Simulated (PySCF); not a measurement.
Constitutional and geometric isomers with formula C3H4O. Gas-phase values, no solvent. One relaxed conformer stands for each flexible species; it need not be the lowest. Strings in code marks are SMILES.

These are PBE-D3(BJ)/def2-TZVP // M06-2X/def2-TZVP in PySCF values and carry that method's errors. All candidates: neutral, multiplicity 1. Delta-SCF ions had no search for a lower state. 

| Item | Result |
|---|---|
| vertical ionisation energy (Delta-SCF) | 9.67 eV |
| HOMO–LUMO gap | 4.88 eV |
| HOMO | -5.94 eV |

### Question
Name which member has these values.
A) `CC#CO`
B) `C=C1CO1`
C) `CC=C=O`
D) `OC1C=C1` (H–O–C–C torsion 97°)

### Answer
D, `OC1C=C1` (H–O–C–C torsion 97°). The others give `CC#CO`: 9.03 eV, 5.11 eV, -5.45 eV; `CC=C=O`: 8.88 eV, 3.45 eV, -5.35 eV; `C=C1CO1`: 9.35 eV, 5.52 eV, -5.79 eV
